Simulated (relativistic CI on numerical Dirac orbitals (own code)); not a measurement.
**Inner-shell lines of Ra⁶¹⁺**

Method of calculation: Dirac-Coulomb-Breit CI, orbitals from a KLI potential per configuration, model QED (radiative potential, 1s self-energy scaled to tabulated hydrogen-like ionisation energies), valence Slater integrals scaled by 0.85 (own radial code, finite nucleus).

Configuration list (outside the closed core 1s2 2s2 3s2 3p6): 2p6 3d9, 2p5 3d10, 2p5 3d9 4s, 2p5 3d9 4d. Levels of other configurations are missing.

The table holds the strongest lines. The upper levels have an inner-shell vacancy. Auger decay, open to those above the ionisation limit, is not computed, and radiative decays to configurations outside the model are missing too. Absolute energies can be off by a few tenths of a per cent, and at this charge the scaling can make term splittings too narrow, so close lines can change order. LS names give the leading component, which can be well under half, for lower levels too. Brackets number the levels in order of energy.

```tsv
E (eV)	Upper	Lower	A (s⁻¹)	gA (s⁻¹)
12536.0	2p5 3d10 2P°_3/2 [3]	2p6 3d9 2D_5/2 [1]	3.28e+15	1.31e+16
15441.2	2p5 3d10 2P°_1/2 [19]	2p6 3d9 2D_3/2 [2]	3.93e+15	7.85e+15
15680.2	2p5 3d9 4d 2D°_5/2 [37]	2p6 3d9 2D_5/2 [1]	3.28e+14	1.97e+15
15689.8	2p5 3d9 4d 2F°_7/2 [44]	2p6 3d9 2D_5/2 [1]	2.71e+14	2.17e+15
15700.1	2p5 3d9 4d 2P°_3/2 [48]	2p6 3d9 2D_5/2 [1]	1.07e+15	4.29e+15
15706.1	2p5 3d9 4d 2F°_7/2 [49]	2p6 3d9 2D_5/2 [1]	6.30e+14	5.04e+15
15706.4	2p5 3d9 4d 2D°_5/2 [50]	2p6 3d9 2D_5/2 [1]	9.02e+14	5.41e+15
15708.6	2p5 3d9 4d 2F°_5/2 [78]	2p6 3d9 2D_3/2 [2]	6.07e+14	3.64e+15
15710.0	2p5 3d9 4d 2P°_1/2 [79]	2p6 3d9 2D_3/2 [2]	1.77e+15	3.53e+15
15712.7	2p5 3d9 4d 2D°_3/2 [80]	2p6 3d9 2D_3/2 [2]	1.20e+15	4.82e+15
15714.6	2p5 3d9 4d 2F°_5/2 [81]	2p6 3d9 2D_3/2 [2]	7.56e+14	4.54e+15
15715.4	2p5 3d9 4d 2F°_7/2 [52]	2p6 3d9 2D_5/2 [1]	4.43e+14	3.54e+15
18699.4	2p5 3d9 4d 2D°_3/2 [110]	2p6 3d9 2D_3/2 [2]	4.82e+14	1.93e+15
18701.5	2p5 3d9 4d 2F°_7/2 [93]	2p6 3d9 2D_5/2 [1]	2.58e+14	2.06e+15
18703.0	2p5 3d9 4d 4G°_5/2 [111]	2p6 3d9 2D_3/2 [2]	3.69e+14	2.21e+15
18705.7	2p5 3d9 4d 2P°_3/2 [95]	2p6 3d9 2D_5/2 [1]	8.97e+14	3.59e+15
18707.1	2p5 3d9 4d 2F°_7/2 [96]	2p6 3d9 2D_5/2 [1]	7.12e+14	5.70e+15
18709.2	2p5 3d9 4d 2D°_5/2 [97]	2p6 3d9 2D_5/2 [1]	9.71e+14	5.83e+15
18717.3	2p5 3d9 4d 2F°_5/2 [113]	2p6 3d9 2D_3/2 [2]	6.02e+14	3.61e+15
18721.1	2p5 3d9 4d 2D°_3/2 [114]	2p6 3d9 2D_3/2 [2]	4.90e+14	1.96e+15
```

The run behind this needed 0.41 s of wall time on one thread (processor not recorded).
